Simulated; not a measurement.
**Abstraction of Cl: C2HCl3Si + C2H5AlCl → C2HCl2Si + C2H5AlCl2**

Species: C2HCl3Si `C#C[Si](Cl)(Cl)Cl`, singlet; C2H5AlCl `C[CH2][Al][Cl]`, doublet; C2HCl2Si `C#C[Si](Cl)Cl`, doublet; C2H5AlCl2 (ethylaluminum dichloride) `C[CH2][Al]([Cl])[Cl]`, singlet. A radical takes Cl: the energy is the difference in strength between the Si–Cl bond broken and the Al–Cl bond made.

Shapes, held fixed at every level: PBE0-D4/def2-TZVP. Flexible molecules stand in one conformer, not always the lowest. Programs: an electronic-structure code. Electronic energies: no zero-point or thermal term.

(1) Estimate ΔE of this reaction.

## Answers

(1) The highest level, CCSD(T)/CBS estimate, gives ΔE = -33.9 kJ/mol; the levels span -44.2 to -33.9. The column of differences is taken from that level and isn't an error. No measured value is set beside it here. Open shells run unrestricted. The CBS estimate extrapolates MP2 from def2-TZVPP and def2-QZVPP and adds CCSD(T) − MP2 in the triple-zeta set, cores frozen. Core time is wall time times threads, on shared x86 and Arm servers, and rough.

```tsv
level	kind	ΔE (kJ/mol)	less CCSD(T)/CBS estimate	core time (sum over the molecules)
B3LYP-D4/def2-TZVPP	global hybrid	-36.8	-2.9	76 s
BHLYP-D4/def2-TZVPP	global hybrid	-37.1	-3.2	65 s
r2SCAN0-D4/def2-TZVPP	global hybrid	-39.8	-5.9	90 s
wB97M-V/def2-TZVPP	range-separated hybrid	-33.9	0.0	2.7 min
B2PLYP/def2-TZVPP	double hybrid	-39.4	-5.5	75 s
CCSD(T)/def2-SVP	coupled cluster or CI	-42.6	-8.7	60 s
CCSD/def2-SVP	coupled cluster or CI	-44.2	-10.3	–
CCSD(T)/CBS estimate	coupled cluster or CI	-33.9	0.0	24 min
```

Run times: 27 of the runs behind this (inputs of 6 to 10 atoms) took 3 s to 3.2 min of wall time each (median 6 s), on 2 to 4 threads of various AMD EPYC, Arm Neoverse and Intel Xeon processors. For example: CCSD(T)/def2-SVP single point (4 runs), 3 to 7.5 s each on 2 to 4 threads; PBE0-D4/def2-TZVP vibrational analysis (3 runs), 96 s to 3.2 min each on 4 threads. The times give a sense of scale, and aren't a controlled comparison. The hosts were shared, and the program was a development build.
